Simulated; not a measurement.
Reactions of `[CH3][GaH][SeH]`.

Calculated with an electronic-structure code (gas phase, PBE0-D4/def2-TZVP geometries, no zero-point term in ΔE). CCSD(T)/CBS adds triple-zeta CCSD(T) − MP2 to the extrapolated MP2 energy (def2 sets, frozen cores). This one scheme is used for every species, atoms too. DFT in def2-TZVPP. Open shells (•) are unrestricted, without spin–orbit coupling. Spin–orbit coupling would lower the free atoms: a little for F. Bonds to Ga, Se are less sure, by a few kJ/mol each and by 10 to 20 or more in all where they break to atoms, as the def2 sets lack core-valence functions. Scalar relativity is left out up to krypton. One conformer a species, not always the lowest. Close contacts that the SMILES don't draw, and that count in the energies: O···Ga 2.20 Å in `[CH3][GaH][O]CO`.

```json
{"reaction": "`[CH3][GaH][SeH]` + CH₃OH → `C[O][GaH][SeH]` + CH₄", "CCSD(T)/CBS(def2) (eV)": "-0.71"}
{"reaction": "`[CH3][GaH][SeH]` + NH₃ → `[NH2][GaH][SeH]` + CH₄", "CCSD(T)/CBS(def2) (eV)": "-0.56"}
{"reaction": "`[CH3][GaH][SeH]` + F• → `[CH3][Ga][SeH]`• + H–F", "CCSD(T)/CBS(def2) (eV)": "-2.48"}
{"reaction": "`[CH3][GaH][SeH]` + H• → `[CH3][Ga][SeH]`• + H₂", "CCSD(T)/CBS(def2) (eV)": "-1.08"}
{"reaction": "`[CH3][GaH][SeH]` + `FCS` → `FC(S)[SeH]` + `[CH3][GaH2]`", "CCSD(T)/CBS(def2) (eV)": "?"}
{"reaction": "`[CH3][GaH][SeH]` + CH₃NH₂ → `C[NH][GaH][CH3]` + H₂Se", "CCSD(T)/CBS(def2) (eV)": "0.65"}
{"reaction": "`[CH3][GaH][SeH]` + `CCCCl` → `CCCCCl` + `[GaH2][SeH]`", "CCSD(T)/CBS(def2) (eV)": "?"}
{"reaction": "`[CH3][GaH][SeH]` + `OCO` → `[CH3][GaH][O]CO` + H₂Se", "CCSD(T)/CBS(def2) (eV)": "0.43"}
{"reaction": "`[CH3][GaH][SeH]` + BH₃ → `[BH2][GaH][CH3]` + H₂Se", "CCSD(T)/CBS(def2) (eV)": "1.37"}
{"reaction": "`[CH3][GaH][SeH]` + `[CH2]1[AlH][SiH2]1` → `[SeH][SiH]1[CH2][AlH]1` + `[CH3][GaH2]`", "CCSD(T)/CBS(def2) (eV)": "?"}
```

(1) Fill in the missing values. (Estimate.)

Largest T1 diagnostic: 0.013, for `C[NH][GaH][CH3]`.

Answers

(1) The calculation gave: `[CH3][GaH][SeH]` + `FCS` → `FC(S)[SeH]` + `[CH3][GaH2]`: +1.85 eV; `[CH3][GaH][SeH]` + `CCCCl` → `CCCCCl` + `[GaH2][SeH]`: +0.41 eV; `[CH3][GaH][SeH]` + `[CH2]1[AlH][SiH2]1` → `[SeH][SiH]1[CH2][AlH]1` + `[CH3][GaH2]`: +0.56 eV.

Wall-clock times of runs on species here (2 to 14 atoms): PBE0-D4/def2-TZVPP single point (24 runs), 0.05 to 7 s each on 2 to 4 threads; PBE0-D4/def2-TZVP relaxation (24 runs), 0.15 s to 1.8 min each on 2 to 4 threads; CCSD(T)/def2-TZVPP single point (24 runs), 0.1 s to 7.6 min each on 2 to 4 threads, plus one NVIDIA H100 GPU for one of the runs; PBE0-D4/def2-TZVP vibrational analysis (22 runs), 0.15 s to 4.3 min each on 2 to 4 threads. They ran on various AMD EPYC, Arm Neoverse and Intel Xeon processors (where recorded). Some hosts and some GPUs were shared with other jobs. The program was a development build.
